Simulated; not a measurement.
Reactions of `CCCCCCCCCl`.

Program: an electronic-structure code. Geometries: PBE0-D4/def2-TZVP. ΔE: electronic, gas phase. CBS: MP2 limit from def2 TZ/QZ plus the TZ coupled-cluster correction, frozen cores. This one scheme is used for every species. Functionals use def2-TZVPP. def2 core potentials past Kr. For I outer-core shells are correlated without core-valence functions, which leaves a few kJ/mol of doubt a bond. One conformer a species, not always the lowest.

```json
{"reaction": "`CCCCCCCCCl` + HCl → `ClCCCCCl` + `CCCC`", "HF/CBS(def2) (kcal/mol)": "1.8", "ωB97X-V (kcal/mol)": "2.7", "CCSD(T)/CBS(def2) (kcal/mol)": "3.7"}
{"reaction": "`CCCCCCCCCl` + HCl → `ClCCl` + `CCCCCCC`", "HF/CBS(def2) (kcal/mol)": "10.0", "ωB97X-V (kcal/mol)": "9.9", "CCSD(T)/CBS(def2) (kcal/mol)": "10.8"}
{"reaction": "`CCCCCCCCCl` + HI → `ClCCI` + `CCCCCC`", "HF/CBS(def2) (kcal/mol)": "3.9", "ωB97X-V (kcal/mol)": "2.6", "CCSD(T)/CBS(def2) (kcal/mol)": "0.8"}
{"reaction": "`CCCCCCCCCl` + `CCC` → `CCCCCCCC` + `CCCCl`", "HF/CBS(def2) (kcal/mol)": "1.6", "ωB97X-V (kcal/mol)": "0.2", "CCSD(T)/CBS(def2) (kcal/mol)": "0.3"}
{"reaction": "`CCCCCCCCCl` + `CF` → `FCCCCl` + `CCCCCC`", "HF/CBS(def2) (kcal/mol)": "-1.3", "ωB97X-V (kcal/mol)": "-3.3", "CCSD(T)/CBS(def2) (kcal/mol)": "-2.4"}
{"reaction": "`CCCCCCCCCl` + `C=CCC` → `C=CCCCCCC` + `CCCCCl`", "HF/CBS(def2) (kcal/mol)": "1.6", "ωB97X-V (kcal/mol)": "0.2", "CCSD(T)/CBS(def2) (kcal/mol)": "0.3"}
{"reaction": "`CCCCCCCCCl` + NH₃ → `CCCN` + `CCCCCCl`", "HF/CBS(def2) (kcal/mol)": "5.3", "ωB97X-V (kcal/mol)": "7.1", "CCSD(T)/CBS(def2) (kcal/mol)": "8.5"}
{"reaction": "`CCCCCCCCCl` + H₂ → `CCCCCl` + `CCCC`", "HF/CBS(def2) (kcal/mol)": "-20.6", "ωB97X-V (kcal/mol)": "-15.0", "CCSD(T)/CBS(def2) (kcal/mol)": "-14.2"}
{"reaction": "`CCCCCCCCCl` + H₂O → `CCCCCCCCO` + HCl", "HF/CBS(def2) (kcal/mol)": "6.7", "ωB97X-V (kcal/mol)": "6.5", "CCSD(T)/CBS(def2) (kcal/mol)": "8.6"}
{"reaction": "`CCCCCCCCCl` + H₂O → `CCCCCCCO` + `CCl`", "HF/CBS(def2) (kcal/mol)": "10.7", "ωB97X-V (kcal/mol)": "12.1", "CCSD(T)/CBS(def2) (kcal/mol)": "14.9"}
```

Largest T1 diagnostic: 0.010, for `C=CCC`.

Wall-clock times of runs on species here (2 to 27 atoms): PBE0-D4/def2-TZVPP single point (25 runs), 0.05 to 12 s each on 2 to 6 threads, plus one NVIDIA H100 GPU for 9 of the runs; PBE0-D4/def2-TZVP vibrational analysis (15 runs), 0.15 s to 3.3 min each on 2 to 4 threads, plus one NVIDIA H100 GPU for one of the runs. They ran on various AMD EPYC, Arm Neoverse and Intel Xeon processors (where recorded). Some hosts and some GPUs were shared, so the times are rough. The program was a development build.
